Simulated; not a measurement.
Isoelectronic series with 43 electrons, each ion in its NIST ground configuration. Calculated with a radial shooting solver on a logarithmic mesh with Libxc functionals: scalar-relativistic Kohn-Sham, BLYP, spin-polarised, spherical densities, finite nucleus; open shells are filled with parallel spins first (spin-orbit coupling, left out, can overturn this in heavy ions); Fermi nuclear charge, rms radius of each element as measured or else 0.836 A^(1/3) + 0.57 fm. Total energies (hartree) and orbital eigenvalues (eV):

ion    configuration  E (hartree)    4d down      4d up
Rf61+       [Kr] 4d7  -35499.1289  -4119.436  -4131.190
Sg63+       [Kr] 4d7  -37229.1733  -4368.124  -4380.201
Hs65+       [Kr] 4d7  -39022.2306  -4624.208  -4636.611
Ds67+       [Kr] 4d7  -40879.1805  -4887.730  -4900.460

Time and hardware: 4 timed runs behind this needed 0.16 to 0.17 s of wall time each, on one thread (processor not recorded).
